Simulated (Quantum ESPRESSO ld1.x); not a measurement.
ld1.x (Quantum ESPRESSO 7.5) input

```
 &input
    atom='Fm',
    iswitch=1,
    rel=2,
    dft='PBESOL',
    config='[Kr] 4d10 4f14 5s2 5p2',
    rel_dist='average',
    verbosity='high',
    lsmall=.true.,
    prefix='ld1',
    max_out_wfc=37,
    file_charge='ld1.rho',
 /
```

Command: `OMP_NUM_THREADS=1 ld1.x < ld1.in > ld1.out`

It prints (banner and zero overlaps left out):

```
     Program LD1 v.7.5 starts

     --------------------------- All-electron run ----------------------------

     dirac relativistic calculation

     atomic number is100.00
     dft =PBESOL   lsd =0 sic =0 latt =0  beta=0.20 tr2=1.0E-14
     Exchange-correlation= PBESOL
                           (   1   4  10   8   0   0   0)
     mesh =2153 r(mesh) = 100.56757 a.u. xmin = -8.00 dx = 0.00800
     1 Ry =  13.60569312 eV, c = 137.03599908

     n l j   nl                  e(Ry)          e(Ha)          e(eV)
     Spin orbit split results
     1 0 0.5 1S 1( 2.00)  -10563.605180847   -5281.802590423-143725.1703631
     2 0 0.5 2S 1( 2.00)   -2108.460211534   -1054.230105767 -28687.0626002
     2 1 0.5 2P 1( 2.00)   -2040.420501190   -1020.210250595 -27761.3351811
     2 1 1.5 2P 1( 4.00)   -1609.906054246    -804.953027123 -21903.8877309
     3 0 0.5 3S 1( 2.00)    -608.558273320    -304.279136660  -8279.8571143
     3 1 0.5 3P 1( 2.00)    -577.940309913    -288.970154957  -7863.2785001
     3 1 1.5 3P 1( 4.00)    -476.187019708    -238.093509854  -6478.8544593
     4 0 0.5 4S 1( 2.00)    -221.707403270    -110.853701635  -3016.4828920
     4 1 0.5 4P 1( 2.00)    -207.605025867    -103.802512933  -2824.6102727
     4 1 1.5 4P 1( 4.00)    -179.309089238     -89.654544619  -2439.6244423
     3 2 1.5 3D 1( 4.00)    -429.965914017    -214.982957009  -5849.9842795
     3 2 2.5 3D 1( 6.00)    -410.400522985    -205.200261493  -5583.7835733
     4 2 1.5 4D 1( 4.00)    -157.588963384     -78.794481692  -2144.1070754
     4 2 2.5 4D 1( 6.00)    -152.484964091     -76.242482045  -2074.6636273
     4 3 2.5 4F 1( 6.00)    -124.017589815     -62.008794908  -1687.3452689
     4 3 3.5 4F 1( 8.00)    -122.555633702     -61.277816851  -1667.4543426
     5 0 0.5 5S 1( 2.00)    -107.322923783     -53.661461892  -1460.2027661
     5 1 0.5 5P 1( 0.67)    -101.088852032     -50.544426016  -1375.3838989
     5 1 1.5 5P 1( 1.33)     -91.680468532     -45.840234266  -1247.3763202
     Averaged results
     1 0     1S 1( 2.00)  -10563.605180847   -5281.802590423-143725.1703631
     2 0     2S 1( 2.00)   -2108.460211534   -1054.230105767 -28687.0626002
     2 1     2P 1( 6.00)   -1753.410869894    -876.705434947 -23856.3702143
     3 0     3S 1( 2.00)    -608.558273320    -304.279136660  -8279.8571143
     3 1     3P 1( 6.00)    -510.104783110    -255.052391555  -6940.3291396
     4 0     4S 1( 2.00)    -221.707403270    -110.853701635  -3016.4828920
     4 1     4P 1( 6.00)    -188.741068114     -94.370534057  -2567.9530525
     3 2     3D 1(10.00)    -418.226679398    -209.113339699  -5690.2638557
     4 2     4D 1(10.00)    -154.526563808     -77.263281904  -2102.4410065
     4 3     4F 1(14.00)    -123.182186322     -61.591093161  -1675.9790253
     5 0     5S 1( 2.00)    -107.322923783     -53.661461892  -1460.2027661
     5 1     5P 1( 2.00)     -94.816596366     -47.408298183  -1290.0455131

     final scf error:  1.3E-15 reached in  26 iterations

     Etot =  -68580.794276 Ry,  -34290.397138 Ha, -933089.241056 eV

     Ekin =   89264.942716 Ry,   44632.471358 Ha, 1214511.417230 eV
     Encl = -176161.561067 Ry,  -88080.780533 Ha,-2396800.139944 eV
     Eh   =   19326.215448 Ry,    9663.107724 Ha,  262946.556617 eV
     Exc  =   -1010.391373 Ry,    -505.195687 Ha,  -13747.074959 eV

     normalization and overlap integrals

     s(1S/1S) =  1.000000  <r> =   0.0120  <r2> =    0.0002  r(max) =   0.0069
     LC norm =  0.84395814 + SC norm =  0.15604186 =  1.00000000
     s(2S/2S) =  1.000000  <r> =   0.0494  <r2> =    0.0030  r(max) =   0.0422
     LC norm =  0.96257809 + SC norm =  0.03742191 =  1.00000000
     s(2P/2P) =  1.000000  <r> =   0.0395  <r2> =    0.0020  r(max) =   0.0302
     LC norm =  0.96246271 + SC norm =  0.03753729 =  1.00000000
     s(2P/2P) =  1.000000  <r> =   0.0509  <r2> =    0.0032  r(max) =   0.0396
     LC norm =  0.96949532 + SC norm =  0.03050468 =  1.00000000
     s(3S/3S) =  1.000000  <r> =   0.1290  <r2> =    0.0192  r(max) =   0.1204
     LC norm =  0.98697725 + SC norm =  0.01302275 =  1.00000000
     s(3P/3P) =  1.000000  <r> =   0.1206  <r2> =    0.0171  r(max) =   0.1111
     LC norm =  0.98702612 + SC norm =  0.01297388 =  1.00000000
     s(3P/3P) =  1.000000  <r> =   0.1409  <r2> =    0.0231  r(max) =   0.1304
     LC norm =  0.98910444 + SC norm =  0.01089556 =  1.00000000
     s(4S/4S) =  1.000000  <r> =   0.2763  <r2> =    0.0864  r(max) =   0.2658
     LC norm =  0.99503249 + SC norm =  0.00496751 =  1.00000000
     s(4P/4P) =  1.000000  <r> =   0.2731  <r2> =    0.0850  r(max) =   0.2615
     LC norm =  0.99513660 + SC norm =  0.00486340 =  1.00000000
     s(4P/4P) =  1.000000  <r> =   0.3102  <r2> =    0.1092  r(max) =   0.2973
     LC norm =  0.99591734 + SC norm =  0.00408266 =  1.00000000
     s(3D/3D) =  1.000000  <r> =   0.1208  <r2> =    0.0171  r(max) =   0.1001
     LC norm =  0.98920660 + SC norm =  0.01079340 =  1.00000000
     s(3D/3D) =  1.000000  <r> =   0.1266  <r2> =    0.0187  r(max) =   0.1051
     LC norm =  0.98969320 + SC norm =  0.01030680 =  1.00000000
     s(4D/4D) =  1.000000  <r> =   0.3023  <r2> =    0.1051  r(max) =   0.2833
     LC norm =  0.99612092 + SC norm =  0.00387908 =  1.00000000
     s(4D/4D) =  1.000000  <r> =   0.3126  <r2> =    0.1121  r(max) =   0.2925
     LC norm =  0.99629673 + SC norm =  0.00370327 =  1.00000000
     s(4F/4F) =  1.000000  <r> =   0.2917  <r2> =    0.0980  r(max) =   0.2434
     LC norm =  0.99661902 + SC norm =  0.00338098 =  1.00000000
     s(4F/4F) =  1.000000  <r> =   0.2964  <r2> =    0.1011  r(max) =   0.2473
     LC norm =  0.99669109 + SC norm =  0.00330891 =  1.00000000
     s(5S/5S) =  1.000000  <r> =   0.5248  <r2> =    0.3072  r(max) =   0.5204
     LC norm =  0.99793897 + SC norm =  0.00206103 =  1.00000000
     s(5P/5P) =  1.000000  <r> =   0.5326  <r2> =    0.3176  r(max) =   0.5288
     LC norm =  0.99801417 + SC norm =  0.00198583 =  1.00000000
     s(5P/5P) =  1.000000  <r> =   0.5863  <r2> =    0.3843  r(max) =   0.5867
     LC norm =  0.99824156 + SC norm =  0.00175844 =  1.00000000

     LC charge = 63.08711302 + SC charge =  0.91288698 = 64.00000000

     ------------------------ End of All-electron run ------------------------
```

Run on one thread of a shared host, so times are rough (Intel(R) Xeon(R) Processor @ 2.60GHz): 0.66 s of CPU time, 0.68 s wall, 26 iterations on 2153 mesh points.
